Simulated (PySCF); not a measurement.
C2H8F2Si2, SMILES CC([SiH2]F)[SiH2]F. Heavy atoms are numbered as in [CH3:1][CH:2]([SiH2:3][F:4])[SiH2:5][F:6]. Hydrogens are named by the atom that carries them.

The structure is a stationary point at B3LYP-D3(BJ)/def2-SVP. This is a generated structure with no PubChem entry under its InChIKey; it may be hypothetical. Other conformers were not sampled.

Method: PBE/def2-TZVP (PySCF).

ESP charges are fitted to the potential on shells at 1.4 to 2.0 van der Waals radii. Atomic charges (e), one atom of each kind:

| atom | meta-Löwdin | Mulliken | ESP fit |
|---|---|---|---|
| C1 (CH3) | -0.34 | -0.40 | -0.51 |
| C2 (CH) | -0.57 | -0.21 | -0.05 |
| Si3 (SiH2) | 0.89 | 0.43 | 0.38 |
| F4 | -0.49 | -0.30 | -0.23 |
| H on C1 | 0.12 | 0.14 | 0.16 |
| H on C2 | 0.14 | 0.10 | 0.09 |
| H on Si3 | -0.10 | -0.04 | -0.07 |

Computed Mayer and Wiberg (Löwdin basis) orders of the bonds:
```
bond    Mayer  Wiberg
------  -----  ------
C1–C2    0.96    1.26
C2–Si3   0.98    1.12
Si3–F4   1.10    1.70
C2–Si5   0.98    1.10
Si5–F6   1.10    1.70
```
